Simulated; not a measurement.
Computed with an electronic-structure code on PBE0-D4/def2-TZVP structures; ΔE is electronic, products minus reactants. CBS: MP2 limit from def2 TZ/QZ plus the TZ coupled-cluster correction, frozen cores. This one scheme is used for every species. Functionals use def2-TZVPP. B3LYP here is the variant with VWN-RPA as its local correlation; programs differ in this. Elements past krypton have def2 core potentials. For Sn outer-core shells are correlated without core-valence functions, which leaves a few kJ/mol of doubt a bond.

Reaction (formal hydrolysis of the Sn–C bond): `C#C[CH](Cl)[SnH3]` + H₂O → `[OH][SnH3]` + `C#CCCl`

CCSD(T)/CBS gives -0.28 eV.

Q: Another level gave -0.46 eV. Which?
A. ωB97X-V/def2-TZVPP
B. MP2/def2-TZVPP
C. B3LYP/def2-TZVPP
D. PBE0/def2-TZVPP

A: C. B3LYP -0.46, PBE0 -0.34, ωB97X-V -0.38, MP2/def2-TZVPP -0.22 eV.

Largest T1 diagnostic among the species: 0.014.

In def2-TZVPP, CCSD(T) changes the Hartree–Fock value by +0.28 eV (the triples alone add +0.04 eV) and MP2 changes it by +0.34 eV. The D4 term adds +0.12 eV with B3LYP and +0.06 eV with PBE0; it sums over pairs of atoms, weighted by their polarisabilities, and B3LYP, whose exchange is more repulsive, gets the larger term.

CCSD(T)/CBS has its own doubt, a few kJ/mol and more with outer-core shells, so smaller differences from it don't rank the levels.

Wall times of runs on species here (3 to 10 atoms): PBE0-D4/def2-TZVPP single point (4 runs), 0.2 to 2.9 s each; PBE0-D4/def2-TZVP vibrational analysis (3 runs), 0.8 to 43 s each. They ran on 2 to 4 threads of various Arm Neoverse and Intel Xeon processors (where recorded). Some hosts were shared, and the program was a development build.
